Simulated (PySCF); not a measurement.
C3H9O3Si, charge +1, singlet, at a GFN2-xTB geometry (a state made from the parent by changing its charge); DF-CAMB3LYP/STO-3G (PySCF).

The PySCF input:
```python
from pyscf import gto, scf, dft

mol = gto.M(
    atom='''
C    -0.74134480    2.70764954   -0.13138883
O     0.08288275    1.55676876    0.03888895
Si   -0.00018666   -0.00012972   -0.00036092
O     1.27315413   -0.85519734    0.28185957
C     2.65468481   -0.70194695    0.59916505
O    -1.35521901   -0.70150624   -0.32290310
C    -1.91367944   -2.00557167   -0.46569038
H    -1.76008710    2.43681533   -0.39725625
H    -0.73429349    3.26119541    0.80686588
H    -0.29799489    3.31539997   -0.91936458
H     2.92959563    0.34476500    0.70301109
H     2.83785412   -1.23143511    1.53348060
H     3.23107694   -1.16218244   -0.20258873
H    -2.69702564   -2.11386226    0.28364450
H    -2.34819599   -2.06926013   -1.46268203
H    -1.16282244   -2.78092662   -0.33533620
''',
    basis='sto-3g',
    charge=1,
    verbose=4,
)

mf = dft.RKS(mol)
mf.xc = 'camb3lyp'
mf = mf.density_fit(auxbasis='def2-universal-jkfit')
mf.kernel()
```

### Question
Write the output that PySCF gives for this input, abridged.

### Answer

```
PySCF version 2.14.0

[INPUT] verbose = 4
[INPUT] num. atoms = 16
[INPUT] num. electrons = 64
[INPUT] charge = 1
[INPUT] spin (= nelec alpha-beta = 2S) = 0
[INPUT] symmetry False subgroup None
[INPUT] Mole.unit = angstrom
[INPUT] Symbol           X                Y                Z      unit          X                Y                Z       unit  Magmom
[INPUT]  1 C     -0.741344800000   2.707649540000  -0.131388830000 AA   -1.400938635870   5.116716071905  -0.248288904527 Bohr   0.0
[INPUT]  2 O      0.082882750000   1.556768760000   0.038888950000 AA    0.156625697951   2.941866595679   0.073489464772 Bohr   0.0
[INPUT]  3 Si    -0.000186660000  -0.000129720000  -0.000360920000 AA   -0.000352736278  -0.000245135273  -0.000682039953 Bohr   0.0
[INPUT]  4 O      1.273154130000  -0.855197340000   0.281859570000 AA    2.405912620059  -1.616088755057   0.532637392888 Bohr   0.0
[INPUT]  5 C      2.654684810000  -0.701946950000   0.599165050000 AA    5.016627237943  -1.326487489474   1.132257847911 Bohr   0.0
[INPUT]  6 O     -1.355219010000  -0.701506240000  -0.322903100000 AA   -2.560992767704  -1.325654668273  -0.610198423773 Bohr   0.0
[INPUT]  7 C     -1.913679440000  -2.005571670000  -0.465690380000 AA   -3.616330031811  -3.789981179487  -0.880027277045 Bohr   0.0
[INPUT]  8 H     -1.760087100000   2.436815330000  -0.397256250000 AA   -3.326082574380   4.604913589842  -0.750705513772 Bohr   0.0
[INPUT]  9 H     -0.734293490000   3.261195410000   0.806865880000 AA   -1.387613591151   6.162766163589   1.524755532456 Bohr   0.0
[INPUT] 10 H     -0.297994890000   3.315399970000  -0.919364580000 AA   -0.563128728620   6.265197936691  -1.737347264826 Bohr   0.0
[INPUT] 11 H      2.929595630000   0.344765000000   0.703011090000 AA    5.536133396423   0.651511427336   1.328498422632 Bohr   0.0
[INPUT] 12 H      2.837854120000  -1.231435110000   1.533480600000 AA    5.362767068269  -2.327075098074   2.897858351334 Bohr   0.0
[INPUT] 13 H      3.231076940000  -1.162182440000  -0.202588730000 AA    6.105850503998  -2.196206518379  -0.382837215623 Bohr   0.0
[INPUT] 14 H     -2.697025640000  -2.113862260000   0.283644500000 AA   -5.096639810530  -3.994620736454   0.536010421739 Bohr   0.0
[INPUT] 15 H     -2.348195990000  -2.069260130000  -1.462682030000 AA   -4.437447307902  -3.910334926182  -2.764068444023 Bohr   0.0
[INPUT] 16 H     -1.162822440000  -2.780926620000  -0.335336200000 AA   -2.197415943098  -5.255189684312  -0.633693577652 Bohr   0.0

nuclear repulsion = 404.341664136223
number of shells = 32
number of NR pGTOs = 144
number of NR cGTOs = 48
basis = sto-3g
ecp = {}

******** <class 'pyscf.df.df_jk.DFRKS'> ********
method = DFRKS
initial guess = minao
damping factor = 0
level_shift factor = 0
DIIS = <class 'pyscf.scf.diis.CDIIS'>
diis_start_cycle = 1
diis_space = 8
diis_damp = 0
SCF conv_tol = 1e-09
SCF conv_tol_grad = None
SCF max_cycles = 50
direct_scf = False
XC library pyscf.dft.libxc version 7.1.2
    S. Lehtola, C. Steigemann, M. J. T. Oliveira, and M. A. L. Marques,  SoftwareX 7, 1–5 (2018)
XC functionals = camb3lyp
    T. Yanai, D. P. Tew, and N. C. Handy,  Chem. Phys. Lett. 393, 51 (2004)
radial grids:
    Treutler-Ahlrichs [JCP 102, 346 (1995); DOI:10.1063/1.469408] (M4) radial grids

becke partition: Becke, JCP 88, 2547 (1988); DOI:10.1063/1.454033
pruning grids: <function nwchem_prune>
grids dens level: 3
symmetrized grids: False
atomic radii adjust function: <function treutler_atomic_radii_adjust>
small_rho_cutoff = 0
Set gradient conv threshold to 3.16228e-05
Initial guess from minao.
tot grids = 192056
******** <class 'pyscf.df.df.DF'> ********
auxbasis = def2-universal-jkfit
Create RSH-DF object <pyscf.df.df.DF object> for omega=0.33
******** <class 'pyscf.df.df.DF'> ********
auxbasis = auxmol.basis = def2-universal-jkfit
init E= -627.801809972856
  HOMO = -0.388971622728132  LUMO = -0.0472782090691451  gap/eV = 9.29795
cycle= 1 E= -626.41842191205  delta_E= 1.38  |g|= 0.762  |ddm|= 4.96
  HOMO = -0.339973185399483  LUMO = -0.0311020071684304  gap/eV = 8.40481
cycle= 2 E= -626.512858252209  delta_E= -0.0944  |g|= 0.616  |ddm|= 1.89
  HOMO = -0.449405180649673  LUMO = -0.0585375018779667  gap/eV = 10.63605
cycle= 3 E= -626.627024298545  delta_E= -0.114  |g|= 0.0154  |ddm|= 0.793
  HOMO = -0.447263487464929  LUMO = -0.0534753188778355  gap/eV = 10.71552
cycle= 4 E= -626.627132397235  delta_E= -0.000108  |g|= 0.00597  |ddm|= 0.0342
  HOMO = -0.448057830101219  LUMO = -0.0538800542795093  gap/eV = 10.72612
cycle= 5 E= -626.62714510386  delta_E= -1.27e-05  |g|= 0.00115  |ddm|= 0.0101
  HOMO = -0.448101446835072  LUMO = -0.0540945466205364  gap/eV = 10.72147
cycle= 6 E= -626.627145727255  delta_E= -6.23e-07  |g|= 0.000193  |ddm|= 0.00241
  HOMO = -0.448096667294973  LUMO = -0.0540586908303846  gap/eV = 10.72232
cycle= 7 E= -626.627145742245  delta_E= -1.5e-08  |g|= 0.00016  |ddm|= 0.000634
  HOMO = -0.44808719281311  LUMO = -0.0540542619877852  gap/eV = 10.72218
cycle= 8 E= -626.627145750849  delta_E= -8.6e-09  |g|= 1.65e-05  |ddm|= 0.000261
  HOMO = -0.448091385116817  LUMO = -0.054057208441635  gap/eV = 10.72222
cycle= 9 E= -626.627145751106  delta_E= -2.57e-10  |g|= 2.7e-06  |ddm|= 7.88e-05
  HOMO = -0.448090178143485  LUMO = -0.0540562035759949  gap/eV = 10.72221
Extra cycle  E= -626.627145751112  delta_E= -5.91e-12  |g|= 9.56e-07  |ddm|= 1.06e-05
converged SCF energy = -626.627145751112
```
